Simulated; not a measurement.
Bk4+, 93 electrons, occupied as [Rn] 5f7. All-electron calculation, scalar-relativistic Kohn-Sham, OLYP, spin-polarised, spherical densities, point nucleus; open shells are filled with parallel spins first (spin-orbit coupling, left out, can overturn this in heavy ions). Program: a radial shooting solver on a logarithmic mesh with Libxc functionals.

Radial electron density D(r) = 4 pi r^2 rho(r):

r (bohr)   D(r) (e/bohr)   spin D(r)
0.0006915          18.83  -0.0000157
0.0009297          27.25  -0.0000224
0.00124            38.45  -0.0000311
0.001667           53.59  -0.0000423
0.002224           71.96  -0.0000549
0.002966           93.13  -0.0000676
0.003987           115.4  -0.0000776
0.005318           133.3  -0.0000807
0.00715            142.5  -0.0000761
0.009537           139.4  -0.0000758
0.01282            128.5   -0.000129
0.0171             125.0   -0.000355
0.02281            143.6    -0.00101
0.03067            179.1    -0.00252
0.0409             193.4    -0.00407
0.05499            168.4     0.00420
0.07334            154.8      0.0679
0.09782            182.5       0.315
0.1315             173.4       0.943
0.1754             123.3        1.77
0.2358             132.4        1.90
0.3145             125.6       0.671
0.4195             67.15      0.0682
0.564              47.38        2.91
0.7523             39.41        6.84
1.011              22.88        7.21
1.349              13.68        4.25
1.814              6.128        1.34
2.419              1.398       0.213
3.226             0.1431      0.0164
4.338           0.004171    0.000533

D(r) has 4 maxima, at r = 0.00762, 0.0390, 0.110, 0.268 bohr, and minima at 0.0158, 0.0693, 0.193 bohr, inside which lie 1.82, 10.80, 30.25 electrons.

Run time: the run behind this needed 0.36 s of wall time on one thread (processor not recorded).
